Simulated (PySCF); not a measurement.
Input file for PySCF: U-B3LYP/6-31G* on AlFH4O (SMILES O.[F][AlH2]), a point of a bond scan (R = 1.939 Å).

```python
from pyscf import gto, scf, dft, mp
from pyscf.data.elements import chemcore

mol = gto.M(
    atom='''
    Al    0.47083495   -0.55047241   -0.03927833
    H     0.85840598   -1.32911555    1.27528377
    H     1.49779567   -0.31631005   -1.22497302
    F    -1.15616724   -0.63433077   -0.47516949
    O     0.23739721    1.36780961    0.53771094
    H    -1.64935063    1.75609759    0.31258912
    H     0.73524817    2.00611335    0.00999525
    ''',
    basis='6-31g*',
    cart=True,
    charge=0, spin=0, verbose=3, max_memory=1800)
mf = dft.UKS(mol, xc='b3lyp')
mf.conv_tol = 1e-8
mf.max_cycle = 100
mf.init_guess_breaksym = True
mf.kernel()
if not mf.converged:
    mf = mf.newton().run(mf.mo_coeff, mf.mo_occ)
for _ in range(4):
    mo, _, stable, _ = mf.stability(return_status=True)
    if stable:
        break
    mf.kernel(mf.make_rdm1(mo, mf.mo_occ))
```

Program output:

```
converged SCF energy = -419.815109541834  <S^2> = 6.0507546e-09  2S+1 = 1
<class 'pyscf.dft.uks.UKS'> wavefunction has an internal instability
converged SCF energy = -419.820289392441  <S^2> = 0.37020418  2S+1 = 1.5750609
<class 'pyscf.dft.uks.UKS'> wavefunction is stable in the internal stability analysis
```

The run converged. Its determinant has ⟨S²⟩ = 0.37, a mixture of spin states.

Cost: roughly 50 core-seconds.
